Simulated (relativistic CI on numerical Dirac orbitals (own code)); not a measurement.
# Energy levels of Es45+

Calculated at this level of theory: Dirac-Coulomb-Breit CI, orbitals from a KLI potential per configuration, a model potential for QED, unscaled Slater integrals (own radial code, finite nucleus).

Configuration list (outside the closed core [Ar] 3d10 4p6): 4s²4d¹⁰4f⁸, 4s²4d⁹4f⁹, 4s²4d⁸4f¹⁰, 4s²4d¹⁰4f⁷5s, 4s²4d¹⁰4f⁶5s², 4s4d¹⁰4f⁹, 4s²4d¹⁰4f⁷6s, 4d¹⁰4f¹⁰, 4s²4d¹⁰4f⁷7s, 4s4d¹⁰4f⁷5s². Levels of other configurations are missing.

The lowest level is 4s²4d¹⁰4f⁸ ⁵G6, with 32 % of that term; Hund's rules for 4s²4d¹⁰4f⁸ give ⁷F with J = 6, of which the calculation keeps J, while another term leads.

```csv
No.,Configuration,Term,J,E (eV),%,Landé g,jj configuration (%)
1,4s²4d¹⁰4f⁸,⁵G,6,0.0000,32,1.247,4f7/2^2 (87)
2,4s²4d¹⁰4f⁸,³F,4,1.7131,26,1.249,4f7/2^2 (90)
3,4s²4d¹⁰4f⁸,³P,2,7.0408,26,1.286,4f7/2^2 (83)
4,4s²4d¹⁰4f⁸,³P,0,13.5886,39,,4f7/2^2 (61)
5,4s²4d¹⁰4f⁸,⁷F,5,14.7445,42,1.335,4f5/2^5 4f7/2^3 (86)
6,4s²4d¹⁰4f⁸,⁷F,6,16.0582,34,1.151,4f5/2^5 4f7/2^3 (80)
7,4s²4d¹⁰4f⁸,⁷F,3,16.5484,30,1.308,4f5/2^5 4f7/2^3 (88)
8,4s²4d¹⁰4f⁸,⁵D,1,19.6319,38,1.302,4f5/2^5 4f7/2^3 (83)
9,4s²4d¹⁰4f⁸,⁵D,4,19.8024,26,1.114,4f5/2^5 4f7/2^3 (85)
10,4s²4d¹⁰4f⁸,³M,10,20.9937,40,1.095,4f5/2^5 4f7/2^3 (96)
11,4s²4d¹⁰4f⁸,³I,7,21.4245,27,1.105,4f5/2^5 4f7/2^3 (97)
12,4s²4d¹⁰4f⁸,³K,8,23.5270,34,1.097,4f5/2^5 4f7/2^3 (94)
13,4s²4d¹⁰4f⁸,³G,5,23.6408,20,1.110,4f5/2^5 4f7/2^3 (93)
14,4s²4d¹⁰4f⁸,³L,9,24.6567,28,1.101,4f5/2^5 4f7/2^3 (93)
15,4s²4d¹⁰4f⁸,³F,3,25.0295,20,0.986,4f5/2^5 4f7/2^3 (90)
16,4s²4d¹⁰4f⁸,³H,6,25.4817,29,1.075,4f5/2^5 4f7/2^3 (94)
17,4s²4d¹⁰4f⁸,³H,5,25.4831,24,1.124,4f5/2^5 4f7/2^3 (97)
18,4s²4d¹⁰4f⁸,³F,2,26.5929,39,0.792,4f5/2^5 4f7/2^3 (84)
19,4s²4d¹⁰4f⁸,³I,7,27.2570,30,1.081,4f5/2^5 4f7/2^3 (95)
20,4s²4d¹⁰4f⁸,⁵P,2,29.0622,20,1.435,4f5/2^5 4f7/2^3 (70)
21,4s²4d¹⁰4f⁸,⁵G,4,29.4460,22,1.212,4f5/2^5 4f7/2^3 (68)
22,4s²4d¹⁰4f⁸,⁵D,3,29.8828,29,1.322,4f5/2^5 4f7/2^3 (88)
23,4s²4d¹⁰4f⁸,⁵H,6,30.5968,22,1.120,4f5/2^5 4f7/2^3 (84)
24,4s²4d¹⁰4f⁸,³H,4,30.9411,34,0.932,4f5/2^5 4f7/2^3 (90)
25,4s²4d¹⁰4f⁸,³F,2,31.1487,22,1.160,4f5/2^5 4f7/2^3 (74)
26,4s²4d¹⁰4f⁸,³K,8,31.5602,34,1.091,4f5/2^5 4f7/2^3 (88)
27,4s²4d¹⁰4f⁸,⁷F,4,32.5715,38,1.379,4f5/2^4 4f7/2^4 (79)
28,4s²4d¹⁰4f⁸,³H,5,32.7965,25,1.057,4f5/2^5 4f7/2^3 (73)
29,4s²4d¹⁰4f⁸,³P,0,33.9761,42,,4f5/2^4 4f7/2^4 (37)
30,4s²4d¹⁰4f⁸,⁵F,1,34.1399,28,0.826,4f5/2^5 4f7/2^3 (80)
```

Energies count from the lowest computed level. Filled j subshells are mostly left out of the jj labels.

The mean weight of the leading LS term, summed over parents, in these 30 levels is 30 %, and that of the leading jj configuration (from the same eigenvectors) 84 %, so jj coupling describes them better and the LS labels are nominal.

At this charge energies of transitions that change n are usually good to better than 1 %, and those within a shell (Δn = 0) to a few per cent.

LS names give the leading component of a level, which can be under half, so a name can repeat, a term be missing and a line seem to break the LS rules.

The calculation behind this took 23 s of wall time on one thread (processor not recorded).
